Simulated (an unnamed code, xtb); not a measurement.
GFN2-xTB against B3LYP (VWN5)-D3(BJ) for InCl(OH)2, multiplicity 1. Each level is taken at its own relaxed geometries (xtb for GFN2-xTB; the unnamed code for the rest; where no basis is named, def2-TZVP with def2 ECPs; correlated levels with the program's default frozen cores; DFT functionals carry a dispersion term only where D3 is named).

The structure compared is the lowest at B3LYP (VWN5)-D3(BJ) among those that both levels reach and that pass the checks made (modes over 15 cm⁻¹, clear bonding, no singlet with degenerate open orbitals and, where defined, T1 under 0.022 for singlets or 0.03 for open shells and <S²> within 0.1 of the pure value). Its geometry at B3LYP (VWN5)-D3(BJ):

```xyz
6

In     0.0574     0.0001     0.0006
Cl     2.4037    -0.0002     0.0311
O     -0.9195     1.7178    -0.0121
H     -0.3112     2.4664    -0.0038
O     -0.9194    -1.7178    -0.0122
H     -0.3111    -2.4663    -0.0038
```
Charge 0, spin multiplicity 1.

At GFN2-xTB another end (trigonal planar; that end against this one: sorted bond angles differing by up to 9°; Cl–In–O–H torsions 0/180° against 0°; Cs) lies 2.2 kcal/mol lower (xTB's electronic state there is unchecked); it is left out because the other level gives no like end that passes the checks.

```tsv
quantity	GFN2-xTB	B3LYP (VWN5)-D3(BJ)	MP2	GFN2-xTB − B3LYP (VWN5)-D3(BJ)
mean Cl–In bond (Å)	2.295	2.347	2.311	-0.052
mean O–H bond (Å)	0.959	0.965	0.967	-0.006
mean O–In bond (Å)	1.938	1.976	1.959	-0.039
highest mode (cm⁻¹)	3603	3811	3812	-209
harmonic zero-point energy (kcal/mol)	15.19	16.91	17.07	-1.72
```

The ab initio and DFT runs are restricted. MP2 started from a stationary point reached with B3LYP (VWN5)-D3(BJ)/def2-TZVP with def2 ECPs. Only some starts were tried; other isomers or loose complexes may lie lower. Modes are matched by rank, not by symmetry. 

B3LYP (VWN5)-D3(BJ) is itself an approximate functional, so these are differences between two approximations. Differences are taken before rounding.
Bonds are judged by distance (1.2 times the sum of covalent radii, 1.32 for bridging hydrogen, 1.5 where pieces are held stiffly; atoms across a flat four-ring of two O, N, S or halogen bridges, and doubly bridged s-block atoms, are not joined).
